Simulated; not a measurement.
Results of a calculation; reference values are marked as such.
How relativity changes the ionisation of neutral uranium ([Rn] 5f3 6d1 7s2) to U+ ([Rn] 5f3 7s2). Spin-unpolarised spherical Kohn-Sham, PBE, point nucleus unless stated (finite: rms radius 5.8571 fm), a radial shooting solver on a logarithmic mesh with Libxc functionals. A level marked "c x" has the speed of light scaled by that factor and shares open shells by 2j + 1; other Dirac levels either fill j = l - 1/2 first or share by 2j + 1.

level                               E(U) (hartree)  E(U+) (hartree)  IE (eV)   HOMO  <r> HOMO (bohr)
non-rel.                               -25668.4117      -25668.1527    7.047     7s            4.692
scalar-rel.                            -27979.0626      -27978.8642    5.398     6d            3.287
scalar-rel., finite nucleus            -27961.3945      -27961.1959    5.405     6d            3.285
Dirac, 2j+1 shares                     -28082.8723      -28082.6738    5.402  6d5/2            3.390
Dirac, low j first                     -28082.9349      -28082.7269    5.659  6d3/2            3.194
Dirac, 2j+1 shares, finite nucleus     -28064.8566      -28064.6578    5.410  6d5/2            3.388
Dirac, c x 3                           -25881.2154      -25880.9631    6.865  7s1/2            4.635
Dirac, c x 5                           -25743.8769      -25743.6203    6.982  7s1/2            4.672
Dirac, c x 10                          -25687.1607      -25686.9023    7.031  7s1/2            4.687

NIST Atomic Spectra Database: 6.194 eV (measured). The relativistic part of the total energy of U is -2396 hartree (Dirac, 2j+1 shares, finite nucleus), 9.3 % of the non-relativistic value. Spin polarisation and multiplet splitting of open shells are left out at every level.

Beside tabulated values, note that relativity, absent from the non-relativistic runs, is large for the heavy elements, and spin-unpolarised runs miss the spin-polarisation part of the exchange energy of open shells, and scalar-relativistic runs lack spin-orbit coupling.

Timing: 18 timed runs behind this took 0.11 to 0.22 s of wall time each (median 0.18 s), on one thread (processor not recorded).
